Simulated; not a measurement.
Final energies of Zr(O)2 in kcal/mol relative to the state "singlet", each level at its own relaxed geometry (unnamed code in def2-TZVP with def2 ECPs; correlated levels with the program's default frozen cores; open shells unrestricted; singlets unrestricted at r2SCANh, unrestricted at CAM-B3LYP, restricted at MP2). Multiplicity 5 is not shown (unconverged, doubtful, dissociated or too high). An optimiser finds the nearest stationary point, so a lower structure may exist.

The multiplicity alone is fixed; the levels may sit in different spatial states of the open shells.

MP2 started from a stationary point reached with r2SCANh/def2-TZVP with def2 ECPs, and so inherits that basin.

The structure taken as zero, at frozen-core MP2/def2-TZVP with def2 ECPs:

```xyz
3

Zr     0.3749     0.3399     0.5210
O      0.8954     0.0232    -1.1658
O     -1.2703    -0.3632     0.6448
```
Charge 0, spin multiplicity 1.

```json
[
 {"state": "singlet", "ends at MP2 as": "bonds of the start, bent, 105° (C2v)", "r2SCANh": "0.0", "CAM-B3LYP": "0.0", "MP2": "0.0"},
 {"state": "triplet", "ends at MP2 as": "bonds of the start, bent, 102° (Cs)", "r2SCANh": "41.0", "CAM-B3LYP": "42.3", "MP2": "61.3"}
]
```

Spin–orbit coupling is left out, which matters for heavy atoms.
